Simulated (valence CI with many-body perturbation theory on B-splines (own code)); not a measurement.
## Run record, Fl LXIV

Calculated by relativistic CI+MBPT: five valence electrons over a frozen Dirac-Fock core [Kr] 4d10, radial functions for each j: 7 s, 7 p, 7 d, 7 f, 4 g, 2 h, with the one-electron correlation potential Σ1 (screened to all orders), the two-electron term Σ2, the three-electron term Σ3, Breit, model QED; selected single and double excitations, second order for the rest, scaled by the run's own slope (own B-spline code, finite nucleus).

Command, and the settings that its task file holds:

```sh
python run_cv.py task.json out
```

```
atom Fl  Z=114  mass_number=290  rms_radius_fm=6.1036
core [Kr] 4d10
valence 4f5
avg = 1
basis = M
beyond = 1
breit = 1
cap = 32000
capref = 2200
cscale = 1
de = 0.0
dress = 0
eps = 2e-08
extrap = 1
h = 0.27
hh = 1
l2 = 3
lcore = 6
maxit = 60
n2 = 5
natural = 1
nlev = 190
nno = [4, 4, 4, 5, 3, 2]
nroot = 40
nsp = [3, 3, 3, 2, 1, 0]
pt2 = 1
qed = 1
rpa = 1
s1 = 1
s2 = 1
s3 = 1
screen = 1
tol = 2e-05
whole = 1
```

It took 4.3 min on 1 thread of Intel(R) Xeon(R) Processor @ 2.30GHz, on a shared host.

Log. The first blocks belong to the next ion, which gives the ionisation energy. Fields: 2J, parity (1 odd), roots, reference size, generating configurations, candidates as configurations/state functions, variational space P, stored matrix elements, Davidson steps; e2 is the range of second-order energies in hartree. The first line gives the box (bohr), its intervals, the orbitals and the steps of their self-consistent field. Window is the range of levels sought, series limit the energy at which the first omitted orbital would enter, core excitation an estimate of the first excitation out of the core, left out the lowest levels not solved, and shifts from estimates the range by which levels moved from their first estimate, all in cm⁻¹.

```
rmax 2.3 intervals 55 orbitals 61 references ['4f5', '4f4 5s', '4f4 5p', '4f3 5s2', '4f4 5d'] scf 4 t 1.2
2J=8 par=0 roots 2 ref 59 generators 4 cand 2812/33428 P 341/3199 nnz 3.3e+06 it 5
2J=8 par=0 roots 2 ref 59 generators 4 cand 2484/30288 P 1317/14653 nnz 5.6e+07 it 6
   second order: generators 6 cand 3308/49346 e2 -0.00009 -0.00002
2J=4 par=0 roots 2 ref 52 generators 3 cand 2812/26579 P 408/3193 nnz 3.3e+06 it 5
2J=4 par=0 roots 2 ref 52 generators 4 cand 2417/23438 P 1343/12473 nnz 4e+07 it 5
   second order: generators 6 cand 3282/38763 e2 -0.00007 -0.00002
2J=0 par=0 roots 2 ref 14 generators 3 cand 2764/6303 P 1357/3197 nnz 2.1e+06 it 4
2J=0 par=0 roots 2 ref 14 generators 3 cand 1417/3120 P 2156/4985 nnz 4.9e+06 it 4
   second order: generators 7 cand 4129/13022 e2 -0.00002 -0.00001
reference levels 1994, estimated 198, window 1850993 1/cm; series limit 19964545, core excitation 3535404
2J=5 par=1 roots 27 ref 114 generators 6 cand 3647/94150 P 197/6367 nnz 1e+07 it 6
2J=5 par=1 roots 27 ref 114 generators 6 cand 3559/90372 P 844/25273 nnz 1.3e+08 it 7
   second order: generators 7 cand 4712/198760 e2 -0.00295 -0.00162
2J=7 par=1 roots 30 ref 125 generators 5 cand 3647/107985 P 162/6382 nnz 1.1e+07 it 7
2J=7 par=1 roots 30 ref 125 generators 5 cand 3579/104219 P 621/24236 nnz 1.3e+08 it 8
   second order: generators 5 cand 3120/86365 e2 -0.00401 -0.00235
2J=3 par=1 roots 21 ref 88 generators 5 cand 3631/69399 P 249/6363 nnz 9.4e+06 it 9
2J=3 par=1 roots 21 ref 88 generators 5 cand 3506/65585 P 1184/26323 nnz 1.4e+08 it 9
   second order: generators 5 cand 2571/45625 e2 -0.00150 -0.00103
2J=1 par=1 roots 10 ref 47 generators 4 cand 3549/35845 P 448/6391 nnz 9.3e+06 it 5
2J=1 par=1 roots 10 ref 47 generators 4 cand 3276/31978 P 2388/26604 nnz 1.3e+08 it 7
   second order: generators 4 cand 1336/11765 e2 -0.00012 -0.00008
2J=15 par=1 roots 16 ref 59 generators 5 cand 3467/71502 P 183/6336 nnz 1e+07 it 4
2J=15 par=1 roots 16 ref 59 generators 5 cand 3384/67716 P 926/24733 nnz 1.3e+08 it 8
   second order: generators 5 cand 2641/49319 e2 -0.00221 -0.00127
2J=9 par=1 roots 29 ref 121 generators 5 cand 3667/110582 P 158/6400 nnz 1.1e+07 it 7
2J=9 par=1 roots 29 ref 121 generators 5 cand 3597/106776 P 581/23890 nnz 1.2e+08 it 9
   second order: generators 5 cand 3174/89286 e2 -0.00435 -0.00253
2J=11 par=1 roots 26 ref 106 generators 5 cand 3647/103453 P 149/6398 nnz 1.1e+07 it 6
...
2J=21 par=1 roots 3 ref 9 generators 3 cand 2246/18641 P 1952/21268 nnz 1e+08 it 5
   second order: generators 3 cand 728/3773 e2 -0.00002 -0.00001
2J=19 par=1 roots 5 ref 20 generators 3 cand 2998/36240 P 277/6370 nnz 1.1e+07 it 5
2J=19 par=1 roots 5 ref 20 generators 3 cand 2833/32363 P 1634/24296 nnz 1.3e+08 it 7
   second order: generators 3 cand 1476/14437 e2 -0.00025 -0.00014
2J=23 par=1 roots 1 ref 3 generators 1 cand 1786/12206 P 712/6386 nnz 1.2e+07 it 4
2J=23 par=1 roots 1 ref 3 generators 1 cand 1285/8297 P 1311/10613 nnz 3e+07 it 4
   second order: generators 1 cand 686/4070 e2 -0.00002 -0.00002
left out: unestimated 5783247, estimated 2102449, shifts from estimates -87 to 276
operators 3.5
```

The Davidson iterations converged.

No measured spectrum was set against this ion. As an estimate, large intervals hold to a few tenths of a per cent, small ones and those within an open d or f shell to about a per cent. Among the levels kept, up to 960 cm⁻¹ of a level comes from second order outside the variational space, and about a tenth of that is noise between levels of different J, which matters for small intervals. Only levels of the ground parity were solved; by the run's estimate the other parity begins above the list, which can be wrong where configurations are misplaced. The start configuration was taken from a lighter ion of the sequence.

| Item | Value |
| --- | --- |
| Valence energy | -808.6356 hartree |
| Ionisation energy | 4186.3 eV |
| Reference configurations for the orbitals | 4f5, 4f4 5s, 4f4 5p, 4f3 5s2, 4f4 5d |
| Radial orbitals | 61 |
| Box radius | 2.333 bohr |
| Largest variational space | 26604 |
| Lowest levels | (4f5/2^5) J=5/2 0.000, (4f5/2^4 4f7/2) J=7/2 [a] 42.167, (4f5/2^4 4f7/2) J=5/2 [a] 43.962, (4f5/2^4 4f7/2) J=3/2 [a] 45.085, (4f5/2^4 4f7/2) J=1/2 47.894, (4f5/2^4 4f7/2) J=15/2 48.124, (4f5/2^4 4f7/2) J=9/2 [a] 50.130, (4f5/2^4 4f7/2) J=11/2 [a] 51.742, (4f5/2^4 4f7/2) J=13/2 52.603, (4f5/2^4 4f7/2) J=7/2 [b] 55.720, (4f5/2^4 4f7/2) J=9/2 [b] 59.056, (4f5/2^4 4f7/2) J=5/2 [b] 61.260, (4f5/2^4 4f7/2) J=11/2 [b] 63.272, (4f5/2^4 4f7/2) J=3/2 [b] 64.093 eV |

Levels are named by their leading jj configuration (3d3/2^4 stands for four electrons in 3d with j = 3/2), which in mixed levels can hold well under half, so a name can repeat and another be missing. Letters in brackets count levels of one name in rising energy.
